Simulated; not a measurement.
Problem. The table gives one normalised radial function P(r) = r R(r) of Po+ in [Hg] 6p3 (r in bohr). All-electron calculation, scalar-relativistic Kohn-Sham, PBE, spin-unpolarised, spherical densities, finite nucleus; Fermi nuclear charge, rms radius 5.5628 fm. Program: a radial shooting solver on a logarithmic mesh with Libxc functionals.

r,P
0.003187,0.2072
0.00432,0.2316
0.005854,0.2444
0.007934,0.2348
0.01075,0.1894
0.01457,0.0955
0.01975,-0.0492
0.02677,-0.2212
0.03628,-0.3545
0.04916,-0.3447
0.06663,-0.1091
0.08958,0.2750
0.1214,0.5311
0.1645,0.2841
0.223,-0.3946
0.3022,-0.7655
0.4096,-0.1944
0.5551,0.8617
0.7523,1.3472
1.02,0.9816
1.382,0.3978
1.873,0.0881
2.538,0.0096
3.44,0.0004
4.662,0.0000
6.318,0.0000
8.563,0.0000

Which n and l does it have? It may be an empty orbital.

Solution. n = 5, l = 0: the number of nodes gives n - l - 1 = 4, the rise at small r (about r^(l+1), flatter next to the nucleus through relativity) gives l, and the extent must fit the shell. The curve is that of 5s. 5s: eigenvalue -180.33 eV, 4 radial nodes at r = 0.0180, 0.0729, 0.189, 0.434 bohr, <r> = 0.810 bohr, 90 % of the charge inside 1.15 bohr.

The calculation behind this took 0.15 s of wall time on one thread (processor not recorded).
